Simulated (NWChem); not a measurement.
```json
[
 {"": "A", "SMILES": "[F][Zn][Cl]", "formula": "ZnClF", "geometry optimised at": "B3LYP/6-31G* (spherical d)"},
 {"": "B", "SMILES": "[Cl][Ge]([OH])([F])[F]", "formula": "GeHOClF2", "geometry optimised at": "PBE0/def2-SVP"},
 {"": "C", "SMILES": "[F][AlH][AsH2]", "formula": "AlAsH3F", "geometry optimised at": "PBE0/def2-SVP"},
 {"": "D", "SMILES": "[SiH3][Si@H]1N=CO1", "formula": "CH5NOSi2", "geometry optimised at": "B3LYP/6-31G* (spherical d)"}
]
```

**Question.** Rank by static isotropic polarisability, lowest first, as NWChem gives it at PBE/aug-cc-pVDZ. Flexible species stand in one conformer each, which need not be the lowest.

**Answer.** A (36.8 bohr³), B (47.2 bohr³), C (64.9 bohr³), D (79.5 bohr³)
